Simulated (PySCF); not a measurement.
NICS in isomers of C6H9N.

NICS is the negative of the GIAO shielding at a point without a nucleus: at the ring centre (0) and 1 Å above and below it (1); zz is the component along the ring normal. Level: GIAO PBE0/pcSseg-1 (PySCF, non-relativistic, gas phase) on the GFN2-xTB geometries, one conformer each. Atom numbers follow the mapped SMILES.

Problem. Order these rings by mean NICS(1)zz, lowest (most negative) first (ppm).
A. ring C3–C4–C5–C6–C7 in `[N:1]#[C:2][CH:3]1[CH2:4][CH2:5][CH2:6][CH2:7]1`
B. ring C3–C4–C5–C6–N7 in `[CH3:1][CH2:2][c:3]1[cH:4][cH:5][cH:6][nH:7]1`
C. ring C2–C3–C4–C5–N7 in `[CH3:1][c:2]1[cH:3][cH:4][c:5]([CH3:6])[nH:7]1`

Solution. B (-29.4), C (-26.5), A (-4.6).

```json
{"SMILES": "CCc1ccc[nH]1", "ring": "5-membered ring with N; formal bonds all aromatic", "NICS(0)": "-13.8", "NICS(1)": "-10.9", "NICS(1)zz": "-29.4", "HOMA": "0.91", "rms pucker (Å)": "0.00", "ring atoms with four or more neighbours": "0"}
{"SMILES": "Cc1ccc(C)[nH]1", "ring": "5-membered ring with N; formal bonds all aromatic", "NICS(0)": "-12.7", "NICS(1)": "-10.2", "NICS(1)zz": "-26.5", "HOMA": "0.89", "rms pucker (Å)": "0.00", "ring atoms with four or more neighbours": "0"}
{"SMILES": "N#CC1CCCC1", "ring": "5-membered carbocycle; formal bonds all single", "NICS(0)": "-5.9", "NICS(1)": "-4.2", "NICS(1)zz": "-4.6", "HOMA": "–", "rms pucker (Å)": "0.18", "ring atoms with four or more neighbours": "5"}
```

NICS(0) gives the same order. The isotropic NICS(1) gives the same order. HOMA uses Krygowski's 1993 parameters; it is left out where a ring has a four-coordinate atom, a triple bond, no multiple bond or a kind of bond without parameters. NICS(1) and NICS(1)zz are means over the two faces.

Time and hardware: 3 timed runs behind this (PBE0/pcSseg-1 NMR shielding; inputs of 16 atoms) took 18 s to 1.9 min of wall time each, on one thread of Intel Xeon at 2.5 GHz (where recorded). Some hosts were shared with other jobs, which can slow a run.
